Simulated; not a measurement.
Es+, 98 electrons, occupied as [Rn] 5f(up 5.5, down 5.5) 7s(up 0.5, down 0.5) (fractional occupations, a model configuration).

All-electron calculation, scalar-relativistic Kohn-Sham, PBE, spin-polarised, spherical densities, point nucleus. Program: a radial shooting solver on a logarithmic mesh with Libxc functionals.

Energy parts (eV):
| part | energy |
|---|---|
| total | -920582.46 |
| kinetic | 1124710.60 |
| electron-nucleus | -2368813.03 |
| Hartree | 338224.45 |
| exchange-correlation | -14704.48 |

Orbitals (lengths in bohr, moments of r in powers of bohr; <r^-3> diverges for s and p1/2):
1s: occ. 2; eigenvalue (eV) -139382.8; <r> 0.01216; <r^2> 0.0002103; <r^4> 1.300e-07
2s: occ. 2; eigenvalue (eV) -26826.02; <r> 0.05104; <r^2> 0.003113; <r^4> 0.00001715
2p: occ. 6; eigenvalue (eV) -21607.55; <r> 0.04873; <r^2> 0.002917; <r^4> 0.00001707; <r^-3> 65430
3s: occ. 2; eigenvalue (eV) -6932.135; <r> 0.1320; <r^2> 0.01999; <r^4> 0.0006040
3p: occ. 6; eigenvalue (eV) -5509.763; <r> 0.1382; <r^2> 0.02219; <r^4> 0.0007704; <r^-3> 16340
3d: occ. 10; eigenvalue (eV) -4424.791; <r> 0.1262; <r^2> 0.01861; <r^4> 0.0006016; <r^-3> 1685
4s: occ. 2; eigenvalue (eV) -1843.624; <r> 0.2837; <r^2> 0.09082; <r^4> 0.01176
4p: occ. 6; eigenvalue (eV) -1381.143; <r> 0.3093; <r^2> 0.1086; <r^4> 0.01709; <r^-3> 4467
4d: occ. 10; eigenvalue (eV) -967.8711; <r> 0.3197; <r^2> 0.1175; <r^4> 0.02103; <r^-3> 425.9
4f: occ. 14; eigenvalue (eV) -547.2462; <r> 0.3100; <r^2> 0.1117; <r^4> 0.02163; <r^-3> 97.98
5s: occ. 2; eigenvalue (eV) -426.3478; <r> 0.5772; <r^2> 0.3724; <r^4> 0.1934
5p: occ. 6; eigenvalue (eV) -278.8114; <r> 0.6550; <r^2> 0.4814; <r^4> 0.3295; <r^-3> 1142
5d: occ. 10; eigenvalue (eV) -138.1825; <r> 0.7579; <r^2> 0.6524; <r^4> 0.6406; <r^-3> 91.16
5f: occ. 11; eigenvalue (eV) -11.2561; <r> 1.153; <r^2> 1.664; <r^4> 6.746; <r^-3> 10.46
6s: occ. 2; eigenvalue (eV) -64.9380; <r> 1.275; <r^2> 1.820; <r^4> 4.797
6p: occ. 6; eigenvalue (eV) -31.2854; <r> 1.629; <r^2> 3.000; <r^4> 13.81; <r^-3> 166.7
7s: occ. 1; eigenvalue (eV) -9.4599; <r> 3.535; <r^2> 14.06; <r^4> 299.0

The highest occupied level is 7s at -9.460 eV. The density falls to 0.001 e/bohr^3 at r = 4.38 bohr. Summed over all electrons, <r^2> = 68.11 bohr^2, which gives a Langevin (diamagnetic) susceptibility term of -53.9 x 10^-6 cm^3/mol.

Cost: the calculation behind this took 0.39 s of wall time on one thread (processor not recorded).
